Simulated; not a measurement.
Reaction (ligand exchange at a Ge–C bond): `OC[CH2][GeH3]` + `SS` → `S[S][GeH3]` + `CCO`

Gas-phase electronic energies from the program, PBE0-D4/def2-TZVP geometries. CCSD(T)/CBS adds triple-zeta CCSD(T) − MP2 to the extrapolated MP2 energy (def2 sets, frozen cores). This one scheme is used for every species. DFT in def2-TZVPP. B3LYP here is the variant with VWN-RPA as its local correlation; programs differ in this. For Ge outer-core shells are correlated without core-valence functions, which leaves a few kJ/mol of doubt a bond. Scalar relativity is left out up to krypton. One conformer a species, not always the lowest.

```tsv
level	ΔE (kJ/mol)	difference from CCSD(T)/CBS
PBE-D4	-68.7	-7.3
r2SCAN-D4	-68.6	-7.2
B3LYP-D4	-69.2	-7.8
B2PLYP	-66.6	-5.2
PBE	-68.0	-6.6
r2SCAN	-68.8	-7.4
PBE0	-67.4	-6.0
B3LYP	-67.8	-6.4
SCS-MP2/def2-TZVPP	-62.9	-1.5
MP2/CBS(def2)	-63.9	-2.5
CCSD(T)/CBS	-61.4	0
```

Largest T1 diagnostic among the species: 0.012.

In def2-TZVPP, CCSD(T) changes the Hartree–Fock value by +9.2 kJ/mol (the triples alone add −0.8 kJ/mol) and MP2 changes it by +6.6 kJ/mol.

CCSD(T)/CBS has its own doubt, a few kJ/mol and more with outer-core shells, so smaller differences from it don't rank the levels.

Wall-clock times of runs on species here (4 to 12 atoms): PBE-D4/def2-TZVPP single point (4 runs), 0.65 to 10 s each; CCSD(T)/def2-TZVPP single point (4 runs), 2.1 s to 4.1 min each. They ran on 2 to 4 threads of various Arm Neoverse and Intel Xeon processors (where recorded). Some hosts were shared with other jobs. The program was a development build.
